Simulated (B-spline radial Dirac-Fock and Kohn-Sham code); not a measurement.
**Electron momentum distribution of Hs⁶⁷⁺: Compton profiles**

System: the Hs⁶⁷⁺ ion in the configuration [Kr] 4d5 (predicted ground configuration).

Method: the impulse approximation on configuration-average Dirac-Fock orbitals. Computed with a radial finite-basis atomic code. pz is in atomic units of momentum; subshell profiles are per electron, for a selection of subshells; open shells are spread over both j values by their weights.

```csv
pz,J total,J 2s1/2,J 2p1/2,J 3p3/2,J 4d5/2
0,1.253,0.0205,0.00958,0.0302,0.0405
0.68,1.250,0.0205,0.00958,0.0302,0.0405
1,1.247,0.0205,0.00958,0.0302,0.0405
1.5,1.239,0.0205,0.00958,0.0302,0.0405
2.1,1.224,0.0204,0.00958,0.0301,0.0404
3.2,1.185,0.0202,0.00958,0.0300,0.0404
4.6,1.109,0.0198,0.00957,0.0297,0.0398
6.8,0.9480,0.0189,0.00956,0.0283,0.0361
10,0.7023,0.0172,0.00952,0.0237,0.0236
15,0.4555,0.0138,0.00934,0.0135,0.00626
21,0.2931,0.00958,0.00886,0.00470,0.00265
31,0.1426,0.00426,0.00739,0.00146,0.00189
46,0.05698,0.00103,0.00471,0.00121,0.000407
68,0.02035,0.000462,0.00203,0.000415,3.73e-05
99,0.007607,0.000407,0.000630,7.46e-05,2.30e-06
150,0.002520,0.000197,0.000133,7.39e-06,< 1e-6
```

J(0) = 1.253. The 4p3/2 subshell gives the largest part, 17 %.

Mean momentum ⟨p⟩ by subshell (a.u.): 1s1/2 159, 2s1/2 56.2, 2p1/2 71.7, 2p3/2 50.1, 3s1/2 27.0, 3p1/2 32.0, 3p3/2 25.7, 3d3/2 30.6, 3d5/2 29.1, 4s1/2 16.0, 4p1/2 18.0, 4p3/2 15.7, 4d3/2 17.8, 4d5/2 17.2.
